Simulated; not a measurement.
A set of 12 reactions (hydrogenolysis), with CCSD(T)/CBS values in kJ/mol:

```tsv
reaction	ΔE
`[F][GeH2][CH2][SiH3]` + H₂ → `[CH3][GeH2][F]` + SiH₄	-18.1
`C[Se][AlH2]` + H₂ → `C[SeH]` + `[AlH3]`	110.3
`O[SiH](O)C[SiH](O)F` + H₂ → `O[SiH2]C[SiH](O)F` + H₂O	102.8
`C[O][GaH][SeH]` + H₂ → `[GaH2][SeH]` + CH₃OH	40.8
`CC1[SiH2]B1O` + H₂ → `CC1B[SiH2]1` + H₂O	90.8
`CBC(C)N` + H₂ → `CBCN` + CH₄	-63.8
`C[O][Ge]([CH3])([OH])[OH]` + H₂ → `C[O][GeH]([OH])[OH]` + CH₄	-18.4
`FCC=C(F)F` + H₂ → `F/C=C\CF` + H–F	-86.5
`CNB[SiH3]` + H₂ → `BNC` + SiH₄	-33.8
`[SiH3]C1(S)CO1` + H₂ → `SC1CO1` + SiH₄	-28.1
`F[Si](Cl)(O[SiH3])O[SiH3]` + H₂ → `[SiH3]O[SiH](Cl)O[SiH3]` + H–F	130.1
`O[SiH2]N[SiH2][SiH3]` + H₂ → `O[SiH2]N[SiH3]` + SiH₄	-21.0
```

Isolated molecules relaxed with PBE0-D4/def2-TZVP; ΔE leaves out vibrations. CCSD(T)/CBS is the MP2 limit (def2-TZVPP, def2-QZVPP) plus CCSD(T) − MP2 in def2-TZVPP, frozen cores. This one scheme is used for every species. Functionals use def2-TZVPP. B3LYP here is the variant with VWN-RPA as its local correlation; programs differ in this. For Ga, Ge, Se outer-core shells are correlated without core-valence functions, which leaves a few kJ/mol of doubt a bond. Scalar relativity is left out up to krypton. One conformer a species, not always the lowest.

(1) Give the mean, mean absolute and largest difference (level minus CCSD(T)/CBS, kJ/mol) for: PBE0-D4, B3LYP-D4, ωB97X-V, ωB97M-V, B2PLYP, PBE, B3LYP, MP2/def2-TZVPP, HF/def2-QZVPP, MP2/def2-QZVPP, SCS-MP2/def2-QZVPP, HF/CBS(def2), MP2/CBS(def2), CCSD/CBS(def2). (Estimate.)

The largest T1 diagnostic in the set is 0.014, for `CNB[SiH3]` (customary mark 0.02).

CCSD(T)/CBS is a level of theory with its own doubt, and the functionals carry their triple-zeta basis error, so these figures describe this set and don't rank the functionals.

## Answers

(1) Computed: 
```json
{"level": "PBE0-D4", "mean": "0.2", "mean absolute": "6.0", "largest": "15.1"}
{"level": "B3LYP-D4", "mean": "0.1", "mean absolute": "5.0", "largest": "14.6"}
{"level": "ωB97X-V", "mean": "-0.3", "mean absolute": "6.0", "largest": "18.1"}
{"level": "ωB97M-V", "mean": "0.0", "mean absolute": "5.6", "largest": "16.2"}
{"level": "B2PLYP", "mean": "-4.1", "mean absolute": "7.2", "largest": "-11.0"}
{"level": "PBE", "mean": "-1.6", "mean absolute": "8.3", "largest": "21.2"}
{"level": "B3LYP", "mean": "-8.5", "mean absolute": "11.7", "largest": "-17.6"}
{"level": "MP2/def2-TZVPP", "mean": "2.9", "mean absolute": "4.0", "largest": "8.6"}
{"level": "HF/def2-QZVPP", "mean": "-18.9", "mean absolute": "21.8", "largest": "-38.2"}
{"level": "MP2/def2-QZVPP", "mean": "3.4", "mean absolute": "4.0", "largest": "8.2"}
{"level": "SCS-MP2/def2-QZVPP", "mean": "-1.5", "mean absolute": "3.2", "largest": "-10.2"}
{"level": "HF/CBS(def2)", "mean": "-19.0", "mean absolute": "21.8", "largest": "-38.3"}
{"level": "MP2/CBS(def2)", "mean": "3.9", "mean absolute": "4.4", "largest": "9.2"}
{"level": "CCSD/CBS(def2)", "mean": "-4.1", "mean absolute": "4.1", "largest": "-6.6"}
```

Wall times of runs on species here (2 to 15 atoms): PBE0-D4/def2-TZVPP single point (31 runs), 0.05 to 11 s each on 2 to 4 threads, plus one NVIDIA H100 GPU for 6 of the runs; CCSD(T)/def2-QZVPP single point (8 runs), 0.15 to 87 s each on 2 threads, plus one NVIDIA H100 GPU for one of the runs; B97M-V/def2-TZVPP single point (21 runs), 0.15 to 15 s each on 2 to 4 threads; wB97M-V/def2-TZVPP single point (31 runs), 0.15 to 18 s each on 2 to 4 threads, plus one NVIDIA H100 GPU for 6 of the runs; CCSD(T)/def2-TZVPP single point (31 runs), 0.1 s to 15 min each on 2 to 4 threads, plus one NVIDIA H100 GPU for 7 of the runs; PBE0-D4/def2-TZVP vibrational analysis (21 runs), 0.15 s to 3.5 min each on 2 to 4 threads. They ran on various AMD EPYC, Arm Neoverse and Intel Xeon processors (where recorded). Some hosts and some GPUs were shared, so the times are rough. The program was a development build.
